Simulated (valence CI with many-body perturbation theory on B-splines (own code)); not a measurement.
**Rf II: electric-dipole lines**

Computed by relativistic CI+MBPT: three valence electrons over a frozen Dirac-Fock core [Rn] 5f14, radial functions for each j: 7 s, 7 p, 8 d, 6 f, 4 g, 1 h, with the one-electron correlation potential Σ1, the two-electron term Σ2, the three-electron term Σ3, Breit, model QED; selected CI, second order for the rest, scaled by the run's own slope (own B-spline code, finite nucleus).

With an open or low-lying d shell, typical errors are a few hundred cm⁻¹, and configurations can be misplaced against each other by 1,000 to 3,000.

Lines 1 to 50 of 590 in falling wavelength, among levels below 11.121 eV, chosen from the strongest by gf and those to the six lowest levels. Wavelengths and rates use the calculated energies, so an error of 400 cm⁻¹ moves a line at 2219 nm by 8.9 % and its rate by three times that or more. Electric multipoles are in the length gauge, E1 and E2 with the static RPA response of the core. Weak lines are less certain than strong ones. Lines between different terms over intervals too small for the method are left out, as are lines whose strength nearly cancels. Where a level lies close to another of its J and parity, the split of strength between their lines is uncertain. The highest levels of a list are the least certain.

Names give the largest LS component (configuration and term), which can be under half, so a name can repeat, a term be missing and a line seem to break the LS rules; names also repeat where a configuration has a term twice. Letters in brackets count levels of one name in rising energy.

| λ vac (nm) | Upper | Lower | A (s⁻¹) | S (a.u.) with core polarisation | S without |
| --- | --- | --- | --- | --- | --- |
| 2219 | 6d 7s 8p 4P°_3/2 | 6d 7s 7d 4G_5/2 [b] | 1.55e+06 | 3.35e+01 | 3.36e+01 |
| 1940 | 6d2 7p 2F°_7/2 [c] | 6d 7s 8s 2D_5/2 [a] | 3.37e+05 | 9.73e+00 | 9.87e+00 |
| 1744 | 7s2 8p 2P°_3/2 | 7s2 7d 2D_5/2 [a] | 2.82e+06 | 2.96e+01 | 2.97e+01 |
| 1509 | 7s2 8p 2P°_3/2 | 6d 7s 8s 4D_5/2 | 1.49e+06 | 1.01e+01 | 1.03e+01 |
| 1314 | 6d2 7p 2D°_5/2 [d] | 6d 7s 8s 2D_3/2 | 2.84e+06 | 1.91e+01 | 1.94e+01 |
| 1299 | 7s2 9s 2S_1/2 | 7s2 8p 2P°_3/2 | 2.47e+07 | 5.35e+01 | 5.34e+01 |
| 1187 | 6f 7s2 2F°_5/2 | 7s 7p2 2D_3/2 | 1.49e+06 | 7.37e+00 | 7.41e+00 |
| 1122 | 6d2 7p 2F°_7/2 [c] | 7s2 7d 2D_5/2 [b] | 2.19e+06 | 1.22e+01 | 1.21e+01 |
| 1084 | 6f 7s2 2F°_7/2 | 7s2 7d 2D_5/2 [b] | 1.16e+07 | 5.82e+01 | 5.85e+01 |
| 1034 | 6f 7s2 2F°_5/2 | 6d 7s 8s 2D_3/2 | 1.06e+07 | 3.48e+01 | 3.49e+01 |
| 974.6 | 6d 7s 8p 4D°_5/2 | 7s2 7d 2D_5/2 [b] | 1.63e+06 | 4.46e+00 | 4.55e+00 |
| 926.8 | 6d 7s 8p 4P°_3/2 | 6d 7s 8s 2D_3/2 | 3.01e+06 | 4.74e+00 | 4.80e+00 |
| 920.1 | 6d2 7p 2P°_1/2 [b] | 6d 7s 8s 4D_3/2 | 6.90e+06 | 5.31e+00 | 5.35e+00 |
| 915.2 | 6d 7s 8p 4D°_3/2 | 7s2 7d 2D_5/2 [a] | 4.04e+06 | 6.11e+00 | 6.30e+00 |
| 909.7 | 6d2 7p 2D°_5/2 [d] | 6d 7s 8s 4D_5/2 | 4.91e+06 | 1.09e+01 | 1.12e+01 |
| 900.2 | 6d 7s 8p 4F°_3/2 | 6d 7s 8s 4D_3/2 | 1.63e+07 | 2.35e+01 | 2.39e+01 |
| 876.2 | 7s2 8p 2P°_1/2 | 7s2 8s 2S_1/2 | 3.28e+07 | 2.18e+01 | 2.22e+01 |
| 863.8 | 6d 7s 8p 4F°_3/2 | 6d 7s 8s 4D_1/2 | 1.79e+07 | 2.28e+01 | 2.32e+01 |
| 862.7 | 6d 7s 8p 4F°_5/2 | 6d 7s 8s 4D_5/2 | 1.58e+07 | 3.01e+01 | 3.07e+01 |
| 851.7 | 7s2 9s 2S_1/2 | 7s2 8p 2P°_1/2 | 2.02e+07 | 1.23e+01 | 1.22e+01 |
| 845.9 | 6d 7s 8p 4D°_3/2 | 6d 7s 8s 4D_5/2 | 2.41e+07 | 2.88e+01 | 2.93e+01 |
| 825.5 | 6d2 7p 2F°_7/2 [c] | 7s2 7d 2D_5/2 [a] | 5.51e+06 | 1.22e+01 | 1.23e+01 |
| 822.2 | 6f 7s2 2F°_5/2 | 7s2 7d 2D_5/2 [a] | 2.13e+06 | 3.51e+00 | 3.56e+00 |
| 810.9 | 6d 7s 8p 4D°_1/2 | 6d 7s 8s 4D_3/2 | 2.05e+07 | 1.08e+01 | 1.10e+01 |
| 805.0 | 6f 7s2 2F°_7/2 | 7s2 7d 2D_5/2 [a] | 1.96e+07 | 4.03e+01 | 4.04e+01 |
| 800.6 | 6f 7s2 2F°_5/2 | 7s2 7d 2D_3/2 | 2.80e+07 | 4.26e+01 | 4.28e+01 |
| 794.4 | 6d 7s 8p 4F°_5/2 | 6d 7s 8s 4D_3/2 | 1.00e+07 | 1.49e+01 | 1.51e+01 |
| 781.3 | 6d 7s 8p 4D°_1/2 | 6d 7s 8s 4D_1/2 | 1.29e+07 | 6.07e+00 | 6.24e+00 |
| 780.1 | 6d 7s 8p 4D°_3/2 | 6d 7s 8s 4D_3/2 | 3.58e+06 | 3.35e+00 | 3.49e+00 |
| 752.7 | 6d 7s 8p 4D°_3/2 | 6d 7s 8s 4D_1/2 | 8.08e+06 | 6.80e+00 | 7.01e+00 |
| 750.9 | 6f 7s2 2F°_7/2 | 6d 7s 8s 4D_5/2 | 5.65e+06 | 9.45e+00 | 9.52e+00 |
| 716.0 | 6d2 7p 2F°_5/2 [c] | 7s2 7d 2D_3/2 | 8.09e+06 | 8.80e+00 | 8.88e+00 |
| 696.6 | 6d 7s 8p 4D°_5/2 | 6d 7s 8s 4D_5/2 | 1.63e+07 | 1.63e+01 | 1.66e+01 |
| 688.1 | 6d2 7p 2F°_5/2 [c] | 6d 7s 8s 4D_5/2 | 5.34e+06 | 5.15e+00 | 5.19e+00 |
| 682.5 | 6d2 7p 4G°_9/2 [a] | 6d3 4F_9/2 | 3.08e+06 | 4.83e+00 | 6.31e+00 |
| 668.9 | 6d 7s 7p 4F°_3/2 | 6d2 7s 4F_3/2 | 5.39e+06 | 3.18e+00 | 4.23e+00 |
| 659.1 | 6d 7s 8p 4P°_3/2 | 6d 7s 8s 4D_3/2 | 2.84e+07 | 1.60e+01 | 1.62e+01 |
| 651.4 | 6d 7s 8p 4D°_5/2 | 6d 7s 8s 4D_3/2 | 5.29e+07 | 4.33e+01 | 4.39e+01 |
| 646.9 | 7s2 8p 2P°_3/2 | 7s2 8s 2S_1/2 | 6.83e+07 | 3.65e+01 | 3.69e+01 |
| 645.0 | 6d 7s 8p 4P°_1/2 | 6d 7s 8s 4D_3/2 | 1.15e+07 | 3.04e+00 | 3.01e+00 |
| 643.9 | 6d2 7p 2F°_5/2 [c] | 6d 7s 8s 4D_3/2 | 3.49e+06 | 2.76e+00 | 2.83e+00 |
| 639.4 | 6d 7s 8p 4P°_3/2 | 6d 7s 8s 4D_1/2 | 3.51e+07 | 1.81e+01 | 1.83e+01 |
| 626.1 | 6d 7s 8p 4P°_1/2 | 6d 7s 8s 4D_1/2 | 5.77e+07 | 1.40e+01 | 1.40e+01 |
| 621.5 | 6d 7s 7p 4F°_5/2 | 6d2 7s 4F_5/2 | 4.38e+06 | 3.12e+00 | 4.12e+00 |
| 615.6 | 6d 7s 7d 4G_5/2 [b] | 6d2 7p 4D°_7/2 [a] | 4.90e+06 | 3.38e+00 | 3.65e+00 |
| 604.1 | 6d2 7p 4F°_9/2 | 6d3 2H_11/2 | 3.97e+06 | 4.32e+00 | 5.46e+00 |
| 597.2 | 6d 7s 8s 4D_5/2 | 6d 7s 7p 2F°_7/2 [a] | 5.25e+06 | 3.31e+00 | 3.38e+00 |
| 593.6 | 6d 7s 8s 2D_5/2 [b] | 6d2 7p 4D°_7/2 [a] | 6.94e+06 | 4.30e+00 | 4.25e+00 |
| 575.5 | 7s2 8p 2P°_3/2 | 7s 7p2 4P_1/2 | 7.57e+06 | 2.85e+00 | 2.84e+00 |
| 571.0 | 6d 7s 8s 2D_3/2 | 6d2 7p 4F°_3/2 | 9.46e+06 | 3.48e+00 | 3.64e+00 |

Run time: the calculation behind this needed 2.4 min (wall time) on one thread of Intel Xeon at 2.3 GHz. The host was shared with other jobs, which can slow a run.
